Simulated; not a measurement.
Task: Charge is removed step by step from the 4s1/2 level of the technetium ion Tc3+, starting from [Kr] 4d4. Calculated with a radial shooting solver on a logarithmic mesh with Libxc functionals: Dirac Kohn-Sham, BLYP, spin-unpolarised, spherical densities, finite nucleus; open shells fill j = l - 1/2 first; Fermi nuclear charge, rms radius 4.4112 fm. At the starting occupation the eigenvalue is -103.34 eV. Estimate the energy to remove one whole electron from this level, the eigenvalue at the end, and how far E(n) bends from a straight line.

Result: Delta-SCF 112.14 eV; final eigenvalue -121.13 eV; the deviation from the straight line is -2.224 eV at 0.5 electron removed, the largest on the grid computed. Slater's transition state (half an electron removed) gives 112.09 eV. Integrating minus the eigenvalue over the occupation (Janak's theorem) gives 112.14 eV. The mean slope of the eigenvalue, de/dn, is 17.8 eV per electron.

Timing: 11 timed runs behind this needed 0.1 to 0.11 s of wall time each (median 0.11 s), on one thread (processor not recorded).
